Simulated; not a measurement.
Reactions of C₂H₆AlNO, SMILES `CC(O)=[N][AlH2]`.

Program: an electronic-structure code. Geometries: PBE0-D4/def2-TZVP. ΔE: electronic, gas phase. CBS: MP2 limit from def2 TZ/QZ plus the TZ coupled-cluster correction, frozen cores. This one scheme is used for every species. Double bonds are as drawn, so ΔE can hold a change between cis and trans. def2 core potentials past Kr. For Sn outer-core shells are correlated without core-valence functions, which leaves a few kJ/mol of doubt a bond. Each species was taken in one conformer, which may not be the lowest.

Task: Order these by ΔE at CCSD(T)/CBS, lowest first. (An estimate is asked.)
A. `C/C(O)=[N]\[AlH2]` + HCl → `[AlH2][Cl]` + `CC(=N)O`
B. `C/C(O)=[N]\[AlH2]` → `[CH3][AlH][C](=N)O`
C. `C/C(O)=[N]\[AlH2]` + `[OH][SnH3]` → `[OH][SnH2][AlH2]` + `CC(=N)O`
D. `C/C(O)=[N]\[AlH2]` + NH₃ → `N/C(O)=[N]\[AlH2]` + CH₄

Result: A (-77.9 kJ/mol), D (-18.9 kJ/mol), C (+48.5 kJ/mol), B (+72.1 kJ/mol).

Largest T1 diagnostic: 0.014, for `C/C(O)=[N]\[AlH2]`.

Wall-clock times of runs on species here: PBE0-D4/def2-TZVP relaxation (10 runs), 0.65 to 59 s each. They ran on 2 to 4 threads of various AMD EPYC, Arm Neoverse and Intel Xeon processors (where recorded). Some shared hosts; development build.
